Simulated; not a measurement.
Species: V V. Configuration: [Ar] 3d1. All-electron calculation, Dirac Kohn-Sham, SOGGA, spin-unpolarised, spherical densities, point nucleus; open shells fill j = l - 1/2 first. Program: a radial shooting solver on a logarithmic mesh with Libxc functionals.

Normalised radial functions P(r) = r R(r) (large component), r in bohr:

r	3s1/2
0.002481	0.0606
0.003205	0.0767
0.00414	0.0965
0.00539	0.1215
0.006963	0.1506
0.008995	0.1845
0.01162	0.2226
0.01501	0.2630
0.01954	0.3033
0.02525	0.3346
0.03261	0.3484
0.04212	0.3318
0.05441	0.2696
0.07085	0.1441
0.09153	-0.0403
0.1182	-0.2674
0.1527	-0.4866
0.1973	-0.6143
0.2569	-0.5505
0.3318	-0.2437
0.4286	0.2580
0.5537	0.7881
0.7153	1.1243
0.9239	1.1233
1.203	0.8229
1.554	0.4466
2.007	0.1716
2.593	0.0435
3.35	0.0065
4.362	0.0004
5.634	0.0000
7.278	0.0000

3s1/2: eigenvalue -122.92 eV, 2 radial nodes at r = 0.0871, 0.379 bohr, <r> = 0.923 bohr, 90 % of the charge inside 1.37 bohr.

Time and hardware: the calculation behind this took 0.13 s of wall time on one thread (processor not recorded).
